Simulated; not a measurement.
Reaction (formal exchange of groups at the Si–N bond): `N[SiH](F)[SiH2]F` + ethylene → `C=C[SiH](F)[SiH2]F` + NH₃

Calculated with an electronic-structure code (gas phase, PBE0-D4/def2-TZVP geometries, no zero-point term in ΔE). CBS: MP2 limit from def2 TZ/QZ plus the TZ coupled-cluster correction, frozen cores. This one scheme is used for every species. Functionals use def2-TZVPP. Each species was taken in one conformer, which may not be the lowest.

| level | ΔE (kJ/mol) |
| --- | --- |
| r2SCAN-D4 | 61.9 |
| MP2/def2-TZVPP | 63.4 |

**Question.** What does CCSD(T)/CBS give? (Estimate.)

**Answer.** The program gave: +63.3 kJ/mol. The listed levels differ from it by -1.4, 0.1 kJ/mol.

Largest T1 diagnostic among the species: 0.012.

The D4 term adds −3.4 kJ/mol with B3LYP and −2.2 kJ/mol with PBE0; it sums over pairs of atoms, weighted by their polarisabilities, and B3LYP, whose exchange is more repulsive, gets the larger term. In def2-TZVPP, CCSD(T) changes the Hartree–Fock value by −10.2 kJ/mol (the triples alone add −1.9 kJ/mol) and MP2 changes it by −9.6 kJ/mol.

B3LYP here is the variant with VWN-RPA as its local correlation; programs differ in this.

CCSD(T)/CBS has its own doubt, a few kJ/mol and more with outer-core shells, so smaller differences from it don't rank the levels.

Wall times of runs on species here (4 to 12 atoms): PBE0-D4/def2-TZVPP single point (4 runs), 0.46 to 3.5 s each on 2 to 4 threads, plus one NVIDIA H100 GPU for one of the runs; PBE0-D4/def2-TZVP vibrational analysis (2 runs), 7.5 to 12 s each on 2 threads. They ran on AMD EPYC 7R13 or Arm Neoverse V1. The hosts and some GPUs were shared with other jobs. The program was a development build.
